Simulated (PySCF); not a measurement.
Match each property card to its molecule.

Structures:
1. `CN[C@@H](C)CN`
2. `Cc1ncnnc1S[SiH3]`
3. `O=S1(=O)CCC[C@@H]1F`
4. `c1(Cl)cc([C]=O)ccc1` [radical]

Card P (geometry GFN2-xTB):
- Rotational constants A, B, C: 2.437, 1.831, 1.477 GHz
- Static isotropic polarisability (wB97X-D/def2-SVPD): 70.4 au
- Point group: C1
- Dipole moment (wB97X-D/def2-SVPD): 5.47 D
- 13C chemical shifts (computed TMS as zero) by class (GIAO PBE0/pcSseg-1): 104.8 (1 C), 58.0 (1 C), 33.3 (1 C), 22.8 (1 C) ppm
- Lowest triplet excitation (Tamm–Dancoff) (TDA wB97X-D/def2-SVPD): 7.14 eV
- Isotropic shieldings of nuclei other than C and H, by class (GIAO PBE0/pcSseg-1): 104 (1 O), 115 (1 O), 371 (1 F), 155 (1 S) ppm

Card Q (geometry PBE0-D3(BJ)/def2-SVP):
* Rotational constants A, B, C: 2.729, 0.855, 0.651 GHz
* Largest isotropic hyperfine couplings (means over sets of like nuclei) (unrestricted B3LYP/IGLO-III on C Cl O, pcH-1 on H, mean-field spin–orbit): 13C +31.1, 13C -30.7, 13C -29.5, 1H -25.2, 13C +24.8 MHz
* Isotropic g value (unrestricted B3LYP/IGLO-III on C Cl O, pcH-1 on H, mean-field spin–orbit): 2.00035
* Dipole moment (PBE0-D3(BJ)/def2-SVP): 1.36 D
* Point group: Cs

Card R (geometry GFN2-xTB):
- Rotational constants A, B, C: 4.522, 2.600, 1.814 GHz
- Static isotropic polarisability (PBE0/def2-SVPD): 68.9 au
- Lowest singlet excitation (TDDFT PBE0/def2-SVPD): 5.87 eV (211 nm, f = 0.001)
- 13C chemical shifts (computed TMS as zero) by class (GIAO PBE0/pcSseg-1): 60.4 (1 C), 54.9 (1 C), 37.2 (1 C), 18.3 (1 C) ppm
- Lowest triplet excitation (Tamm–Dancoff) (TDA PBE0/def2-SVPD): 5.70 eV
- Dipole moment (PBE0/def2-SVPD): 1.74 D
- Isotropic shieldings of nuclei other than C and H, by class (GIAO PBE0/pcSseg-1): 212 (1 N), 235 (1 N) ppm

Card S (geometry GFN2-xTB):
* Rotational constants A, B, C: 2.040, 1.044, 0.700 GHz
* Static isotropic polarisability (wB97X-D/def2-SVPD): 113.9 au
* Lowest triplet excitation (Tamm–Dancoff) (TDA wB97X-D/def2-SVPD): 3.01 eV
* Strongest line among the 8 lowest singlet transitions (TDDFT wB97X-D/def2-SVPD): S4 at 5.41 eV (229 nm, f = 0.239)
* 13C chemical shifts (computed TMS as zero) by class (GIAO PBE0/pcSseg-1): 172.8 (1 C), 165.0 (1 C), 158.1 (1 C), 24.9 (1 C) ppm
* Lowest singlet excitation (TDDFT wB97X-D/def2-SVPD): 3.58 eV (346 nm, f = 0.004)

Each SMILES stands for a single optimised conformer of the isolated species, non-relativistic unless stated; the electronic structure was computed with PySCF and density fitting. Hyperfine couplings of like nuclei are means over topologically equivalent atoms, whose single values can differ widely in one geometry; on GFN2-xTB geometries they can lie far from the values at a DFT minimum. NMR classes are plain means over equivalent atoms (diastereotopic ones count apart unless rotation or inversion swaps them), as if these changed places fast.

Task: Which card belongs to which structure?

Result: P = 3, Q = 4, R = 1, S = 2. What ties each card to its structure:
- 1 (card R), C4H12N2, monoisotopic mass 88.1 u, 6 heavy atoms: 4 C in 4 classes; the least shielded carbon (60.4 ppm) is an sp3 carbon bound to nitrogen; an asymmetric top with C = 1.814 GHz, the highest such constant on the cards; polarisability 68.9 au for 50 electrons; dipole 1.74 D.
- 2 (card S), C4H7N3SSi, monoisotopic mass 157.0 u, 9 heavy atoms: 4 C in 4 classes; the least shielded carbon (172.8 ppm) is a substituted aromatic carbon; an asymmetric top with C = 0.700 GHz; polarisability 113.9 au for 82 electrons.
- 3 (card P), C4H7FO2S, monoisotopic mass 138.0 u, 8 heavy atoms: 4 C in 4 classes; the least shielded carbon (104.8 ppm) is an sp3 C–F carbon; an asymmetric top with C = 1.477 GHz; polarisability 70.4 au for 72 electrons; dipole 5.47 D.
- 4 (card Q), C7H4ClO, monoisotopic mass 139.0 u, 9 heavy atoms: point group Cs; an asymmetric top with C = 0.651 GHz, the lowest such constant on the cards; dipole 1.36 D; an open shell with its largest isotropic coupling to 13C.

Run times: 8 timed runs behind this (inputs of 13 to 18 atoms) took 16 s to 4.3 min of wall time each (median 91 s), on one thread of various AMD EPYC, Arm Neoverse and Intel Xeon processors (where recorded). Of these: PBE0/pcSseg-1 NMR shielding (3 runs, 15 to 18 atoms), 16 s to 1.7 min each; TDDFT PBE0/def2-SVPD (18 atoms), 50 s; TDDFT wB97X-D/def2-SVPD (2 runs, 15 to 16 atoms), 81 s to 2.1 min each; PBE0-D3(BJ)/def2-SVP geometry optimisation (13 atoms), 2.6 min. This isn't a like-for-like benchmark. Some hosts were shared with other jobs, which can slow a run.
